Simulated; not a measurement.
Results of a calculation; reference values are marked as such.
Correlation energies from several functionals, in hartree. Species: Og [Rn] 5f14 6d10 7s2 7p6; Eu2+ [Xe] 4f7. Code: a radial shooting solver on a logarithmic mesh with Libxc functionals. Model: non-relativistic Kohn-Sham, PBE, spin-polarised, spherical densities, point nucleus. Every spin shell is full or empty, so the densities are truly spherical. Functionals are evaluated on that one density, not self-consistently.

functional       Og     Eu2+
PW92        -12.886  -6.1122
PZ          -12.908  -6.1051
Wigner      -6.4050  -3.2200
Chachiyo    -12.761  -6.0302
PBE         -7.8584  -3.4902
PBEsol      -8.7232  -3.9293
LYP         -6.5808  -3.2035
P86         -8.7845  -3.9385
AM05        -12.236  -5.7268
OP (B88)    -6.4979  -3.1279
TPSS        -7.8527  -3.4913
revTPSS     -7.9072  -3.5257
SCAN        -7.9069  -3.5192
r2SCAN      -7.9113  -3.5356
Tao-Mo      -7.7220  -3.3953

Timing: of two timed runs behind this, the shorter needed 0.38 s of wall time and the longer 0.54 s, on one thread (processor not recorded).
